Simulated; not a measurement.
A geometry optimisation was started from the structure below. SrF, multiplicity 2.

```xyz
2

Sr    -0.4589    -0.4521    -0.7083
F      0.4589     0.4521     0.7083
```
Charge 0, spin multiplicity 2.

Question: Where does a relaxation with PBE0/def2-TZVP with def2 ECPs, unrestricted as run take it?

Answer: After 4 energy evaluations the energy has fallen by 5.95 kcal/mol and the intended bonds are there. The end point (C∞v): minimum.

Final geometry:
Bond lengths (Å): Sr1–F2 2.082.

No other multiplicity that converged ends lower. At the end point <S²> = 0.75. Spin–orbit coupling is left out, which matters for heavy atoms. Bonds are judged by distance (1.2 times the sum of covalent radii, 1.32 for bridging hydrogen, 1.5 where pieces are held stiffly; atoms across a flat four-ring of two O, N, S or halogen bridges, and doubly bridged s-block atoms, are not joined).
